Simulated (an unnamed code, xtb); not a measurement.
One start relaxed at several levels (xtb for GFN2-xTB, else the unnamed code in def2-TZVP; the unnamed code runs restricted): Cl2H6Si3 (intended: SMILES [SiH3][Si@H](Cl)[SiH2]Cl), torsions set: Cl3-Si2-Si4-Cl5 = 180 deg, H6-Si1-Si2-Cl3 = 0 deg.

```xyz
11

Si     1.4489     1.0560    -0.4631
Si     0.4063    -0.6171     0.5831
Cl     1.2541    -2.4401     0.0007
Si    -1.7543    -0.5918     0.0252
Cl    -2.5998     1.2321     0.6086
H      2.5012     0.5062    -1.3303
H      2.0524     1.9503     0.5358
H      0.4785     1.8051    -1.2749
H      0.5411    -0.4512     2.0378
H     -1.8836    -0.7535    -1.4305
H     -2.4447    -1.6961     0.7075
```
Charge 0, spin multiplicity 1.

Bonds are judged by distance (1.2 times the sum of covalent radii, 1.32 for bridging hydrogen, 1.5 where pieces are held stiffly; atoms across a flat four-ring of two O, N, S or halogen bridges, and doubly bridged s-block atoms, are not joined).

```csv
level,first stationary point,lowering from it (kcal/mol),final structure,point group,Cl–Si bonds (Å),Si–Si bonds (Å),Si–H bonds (Å),lowest mode (cm⁻¹),"rough cost (core-s, shared machine)"
GFN2-xTB,minimum,0.0,same bonds,C1,2.031 to 2.053,2.328 to 2.334,1.464 to 1.475,26,-
PBE,minimum,0.0,same bonds,C1,2.081 to 2.092,2.352 to 2.354,1.494 to 1.498,30,700
PBE0,minimum,0.0,same bonds,C1,2.065 to 2.075,2.343,1.484 to 1.488,30,2000
```
